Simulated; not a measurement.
Calculated with an electronic-structure code (gas phase, PBE0-D4/def2-TZVP geometries, no zero-point term in ΔE). CBS: MP2 limit from def2 TZ/QZ plus the TZ coupled-cluster correction, frozen cores. This one scheme is used for every species. DFT in def2-TZVPP. B3LYP here is the variant with VWN-RPA as its local correlation; programs differ in this. HSE06 is defined as in plane-wave codes. For Ge outer-core shells are correlated without core-valence functions, which leaves a few kJ/mol of doubt a bond. Scalar relativity is left out up to krypton. Each species was taken in one conformer, which may not be the lowest.

Consider the formal exchange of groups at a Ge–B bond: `O[BH][GeH3]` + `C#C[SiH](F)Cl` → `F[SiH](Cl)C#[C][GeH3]` + `BO`.

(1) Is it downhill or uphill in electronic energy at CCSD(T)/CBS, and by how much? (Estimate.)

(2) What do these levels give: r2SCAN-D4, B3LYP-D4, r2SCANh-D4, HSE06-D4, BHLYP-D4, BLYP, r2SCANh, r2SCAN0, BHLYP, MP2/def2-TZVPP, SCS-MP2/def2-TZVPP, HF/CBS(def2)? (Best estimate.)

Largest T1 diagnostic among the species: 0.014.

Results:

(1) The calculation gave: Downhill: ΔE = -0.31 eV.

(2) Computed: r2SCAN-D4 -0.28, B3LYP-D4 -0.30, r2SCANh-D4 -0.28, HSE06-D4 -0.26, BHLYP-D4 -0.35, BLYP -0.27, r2SCANh -0.28, r2SCAN0 -0.29, BHLYP -0.34, MP2/def2-TZVPP -0.42, SCS-MP2/def2-TZVPP -0.44, HF/CBS(def2) -0.44 eV.

From BLYP to BHLYP (50 % exact exchange), in def2-TZVPP and without D4, ΔE moves by −0.08 eV. Leaving LDA and LC-ωPBE aside and taking each functional with its dispersion term where it has one, the values, not all of them listed here, spread over 0.13 eV, from BHLYP-D4 to PBE-D4. LDA lies +0.05 eV from PBE without D4.

Wall times of runs on species here (5 to 10 atoms): HSE06-D4/def2-TZVPP single point (2 runs), 0.86 to 2.4 s each on 2 threads; BHLYP-D4/def2-TZVPP single point (4 runs), 0.66 to 11 s each on 2 threads; LC-wPBE/def2-TZVPP single point (2 runs), 1.5 to 7 s each on 2 threads; PBE0-D4/def2-TZVP vibrational analysis (4 runs), 13 s to 1.7 min each on 2 threads, plus one NVIDIA H100 GPU for one of the runs. The processor was Intel Xeon Platinum 8581C (where recorded). Some hosts and some GPUs were shared with other jobs. The program was a development build.
